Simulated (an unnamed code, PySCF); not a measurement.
B(Me)2(SiH3) (C2H9BSi), SMILES [SiH3]B(C)C. Atoms are numbered in the order given.

```xyz
13

B      0.3142    -0.2608     0.3275
C      1.8066    -0.4428    -0.1103
H      2.2868    -1.3501     0.2902
H      2.3265     0.4157     0.3653
H      2.0069    -0.3540    -1.1885
C     -0.2257    -0.9346     1.6331
H     -0.7065    -1.8701     1.2770
H     -1.0185    -0.3774     2.1542
H      0.5556    -1.2400     2.3472
Si    -0.9219     0.8327    -0.8666
H     -2.1679     1.3216    -0.1912
H     -1.3528    -0.0241    -2.0242
H     -0.2227     2.0226    -1.4558
```
Charge 0, spin multiplicity 1.

Geometry optimised at PBE0-D3(BJ)/def2-SVP. This is a generated structure with no PubChem entry under its InChIKey; it may be hypothetical.

Two levels are set side by side: PBE-D3(BJ)/def2-SVP (unnamed code) and PBE0-D3(BJ)/def2-SVP (unnamed code). Each level has its own optimised geometry; the coordinates shown are those of the second. Frequencies come from the Hessian of PySCF at each geometry. Differences are taken from unrounded values.

```csv
quantity,PBE0-D3(BJ)
mean bond length (Å),1.358
bond B1–C2 (Å),1.566
bond B1–C6 (Å),1.565
bond B1–Si10 (Å),2.037
bond C2–H3 (Å),1.102
bond C2–H4 (Å),1.111
bond C2–H5 (Å),1.100
bond C6–H7 (Å),1.110
bond C6–H8 (Å),1.100
bond C6–H9 (Å),1.102
bond Si10–H11 (Å),1.499
bond Si10–H12 (Å),1.503
bond Si10–H13 (Å),1.501
highest harmonic wavenumber (cm⁻¹),3159
mean harmonic wavenumber (cm⁻¹),1338
zero-point energy (kcal/mol),63.10
```

Task: What does PBE-D3(BJ) give, and how far is it from PBE0-D3(BJ)? (The exact figures need the calculation; the answer reports its results.)

Result: 
| quantity | PBE-D3(BJ) | PBE-D3(BJ) minus PBE0-D3(BJ) |
|---|---|---|
| mean bond length (Å) | 1.366 | 0.008 |
| bond B1–C2 (Å) | 1.570 | 0.004 |
| bond B1–C6 (Å) | 1.569 | 0.004 |
| bond B1–Si10 (Å) | 2.041 | 0.004 |
| bond C2–H3 (Å) | 1.110 | 0.008 |
| bond C2–H4 (Å) | 1.119 | 0.009 |
| bond C2–H5 (Å) | 1.108 | 0.008 |
| bond C6–H7 (Å) | 1.119 | 0.009 |
| bond C6–H8 (Å) | 1.109 | 0.008 |
| bond C6–H9 (Å) | 1.110 | 0.008 |
| bond Si10–H11 (Å) | 1.510 | 0.010 |
| bond Si10–H12 (Å) | 1.514 | 0.011 |
| bond Si10–H13 (Å) | 1.511 | 0.010 |
| highest harmonic wavenumber (cm⁻¹) | 3068 | -91 |
| mean harmonic wavenumber (cm⁻¹) | 1296 | -42 |
| zero-point energy (kcal/mol) | 61.12 | -1.99 |

GGA bonds tend to be longer and softer than those of functionals with exact exchange. Differences between two approximate levels are no errors against the true value.
